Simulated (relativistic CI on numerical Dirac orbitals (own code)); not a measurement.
**Line list: Forbidden lines, Th³³⁺**

Computed by Dirac-Coulomb-Breit CI, orbitals from a KLI potential per configuration, model QED, unscaled Slater integrals (own radial code, finite nucleus).

Configuration list (outside the closed core [Ar] 3d10): 4s²4p⁶4d¹⁰4f¹¹, 4s²4p⁶4d¹⁰4f¹⁰5s, 4s²4p⁶4d⁹4f¹², 4s²4p⁶4d¹⁰4f⁹5s², 4s²4p⁶4d¹⁰4f¹⁰5p, 4s²4p⁶4d⁸4f¹³, 4s²4p⁶4d¹⁰4f⁹5s5p, 4s²4p⁵4d¹⁰4f¹², 4s²4p⁶4d¹⁰4f¹⁰5d, 4s²4p⁶4d¹⁰4f⁹5p², 4s²4p⁶4d⁹4f¹¹5s, 4s²4p⁶4d⁹4f¹⁰5s², 4s4p⁶4d¹⁰4f¹², 4s²4p⁴4d¹⁰4f¹³, 4s²4p⁶4d¹⁰4f¹⁰6s, 4s²4p⁵4d⁹4f¹³, 4p⁶4d¹⁰4f¹³, 4s4p⁶4d⁹4f¹³, 4s4p⁶4d¹⁰4f¹¹5s, 4s4p⁵4d¹⁰4f¹³. Levels of other configurations are missing.

```
λ vac (nm)                        Lower                        Upper  Type   A (s⁻¹)  log gf
    63.774   4s²4p⁶4d¹⁰4f¹¹ ⁴I°15/2 [1]  4s²4p⁶4d¹⁰4f¹¹ ²I°13/2 [16]    M1  7.87e+02   -6.17
    67.177   4s²4p⁶4d¹⁰4f¹¹ ⁴I°13/2 [5]  4s²4p⁶4d¹⁰4f¹¹ ²K°13/2 [28]    M1  2.99e+03   -5.55
    78.735   4s²4p⁶4d¹⁰4f¹¹ ²H°11/2 [3]  4s²4p⁶4d¹⁰4f¹¹ ⁴I°11/2 [21]    M1  2.47e+03   -5.56
    79.033   4s²4p⁶4d¹⁰4f¹¹ ⁴I°15/2 [1]  4s²4p⁶4d¹⁰4f¹¹ ²K°15/2 [12]    M1  8.56e+03   -4.89
    83.813  4s²4p⁶4d¹⁰4f¹¹ ²K°15/2 [12]  4s²4p⁶4d¹⁰4f¹¹ ²L°15/2 [30]    M1  7.38e+03   -4.91
    84.205   4s²4p⁶4d¹⁰4f¹¹ ²H°11/2 [3]  4s²4p⁶4d¹⁰4f¹¹ ²H°11/2 [17]    M1  1.72e+03   -5.66
    88.765   4s²4p⁶4d¹⁰4f¹¹ ⁴G°9/2 [13]   4s²4p⁶4d¹⁰4f¹¹ ²G°7/2 [31]    M1  1.09e+04   -4.99
    96.295    4s²4p⁶4d¹⁰4f¹¹ ²H°9/2 [7]   4s²4p⁶4d¹⁰4f¹¹ ²G°7/2 [25]    M1  4.35e+03   -5.32
    102.55   4s²4p⁶4d¹⁰4f¹¹ ⁴I°13/2 [5]  4s²4p⁶4d¹⁰4f¹¹ ⁴I°11/2 [21]    M1  1.37e+04   -4.59
    103.66    4s²4p⁶4d¹⁰4f¹¹ ²P°3/2 [4]   4s²4p⁶4d¹⁰4f¹¹ ²P°1/2 [15]    M1  7.11e+03   -5.64
    103.95  4s²4p⁶4d¹⁰4f¹¹ ²K°15/2 [12]  4s²4p⁶4d¹⁰4f¹¹ ²K°13/2 [28]    M1  6.41e+03   -4.84
    105.01   4s²4p⁶4d¹⁰4f¹¹ ⁴S°3/2 [11]   4s²4p⁶4d¹⁰4f¹¹ ²P°3/2 [27]    M1  1.23e+04   -5.09
    106.77   4s²4p⁶4d¹⁰4f¹¹ ⁴F°7/2 [10]   4s²4p⁶4d¹⁰4f¹¹ ²D°5/2 [26]    M1  1.51e+04   -4.81
    109.23    4s²4p⁶4d¹⁰4f¹¹ ²P°3/2 [4]   4s²4p⁶4d¹⁰4f¹¹ ²D°5/2 [14]    M1  4.12e+03   -5.35
    110.24   4s²4p⁶4d¹⁰4f¹¹ ²H°11/2 [3]   4s²4p⁶4d¹⁰4f¹¹ ⁴G°9/2 [13]    M1  9.01e+03   -4.78
    112.03   4s²4p⁶4d¹⁰4f¹¹ ⁴I°13/2 [5]  4s²4p⁶4d¹⁰4f¹¹ ²H°11/2 [17]    M1  8.85e+03   -4.70
    119.77    4s²4p⁶4d¹⁰4f¹¹ ²G°9/2 [2]   4s²4p⁶4d¹⁰4f¹¹ ⁴F°7/2 [10]    M1  9.76e+03   -4.78
    124.53   4s²4p⁶4d¹⁰4f¹¹ ⁴D°7/2 [20]   4s²4p⁶4d¹⁰4f¹¹ ⁴D°5/2 [32]    M1  1.03e+04   -4.84
    125.05    4s²4p⁶4d¹⁰4f¹¹ ²D°5/2 [6]   4s²4p⁶4d¹⁰4f¹¹ ⁴D°7/2 [20]    M1  3.11e+03   -5.23
    126.43    4s²4p⁶4d¹⁰4f¹¹ ²G°9/2 [2]   4s²4p⁶4d¹⁰4f¹¹ ⁴G°11/2 [9]    M1  1.25e+03   -5.44
    127.19    4s²4p⁶4d¹⁰4f¹¹ ²H°9/2 [7]   4s²4p⁶4d¹⁰4f¹¹ ⁴I°9/2 [23]    M1  8.78e+03   -4.67
    131.15    4s²4p⁶4d¹⁰4f¹¹ ²D°5/2 [6]   4s²4p⁶4d¹⁰4f¹¹ ⁴D°3/2 [18]    M1  8.93e+03   -5.04
    135.38   4s²4p⁶4d¹⁰4f¹¹ ⁴I°15/2 [1]   4s²4p⁶4d¹⁰4f¹¹ ⁴I°13/2 [5]    M1  1.34e+04   -4.29
    137.14  4s²4p⁶4d¹⁰4f¹¹ ²L°17/2 [22]  4s²4p⁶4d¹⁰4f¹¹ ²L°15/2 [30]    M1  4.58e+03   -4.69
    143.21    4s²4p⁶4d¹⁰4f¹¹ ²G°9/2 [2]    4s²4p⁶4d¹⁰4f¹¹ ²H°9/2 [7]    M1  5.73e+03   -4.75
    144.19   4s²4p⁶4d¹⁰4f¹¹ ⁴G°11/2 [9]   4s²4p⁶4d¹⁰4f¹¹ ⁴I°9/2 [23]    M1  6.88e+03   -4.67
    145.81   4s²4p⁶4d¹⁰4f¹¹ ²H°11/2 [3]   4s²4p⁶4d¹⁰4f¹¹ ⁴G°11/2 [9]    M1  2.90e+03   -4.95
    149.39    4s²4p⁶4d¹⁰4f¹¹ ²P°3/2 [4]   4s²4p⁶4d¹⁰4f¹¹ ⁴S°3/2 [11]    M1  7.11e+03   -5.02
    162.62    4s²4p⁶4d¹⁰4f¹¹ ⁴F°7/2 [8]   4s²4p⁶4d¹⁰4f¹¹ ⁴G°5/2 [19]    M1  5.29e+03   -4.90
    168.58   4s²4p⁶4d¹⁰4f¹¹ ²H°11/2 [3]    4s²4p⁶4d¹⁰4f¹¹ ²H°9/2 [7]    M1  2.39e+03   -4.99
```

Terms are leading LS components. Brackets give the number of a level in order of energy, since labels repeat. The list gives strong lines, with weight on those to low levels, among the lowest 400 of 9793 levels, so that lines to higher ones, which can be the strongest, are missing. Levels whose partners in the same complex of configurations lie outside the list can be far off, and so can their lines. Rates are taken at the computed energies, electric ones in the length gauge.

At this charge energies of transitions that change n are usually good to better than 1 %, and those within a shell (Δn = 0) to a few per cent. Terms inside the open d or f shell come out 10 to 20 % too wide with unscaled integrals.

LS names give the leading component of a level, which can be under half, so a name can repeat, a term be missing and a line seem to break the LS rules.

The calculation behind this took 15 s of wall time on one thread (processor not recorded).
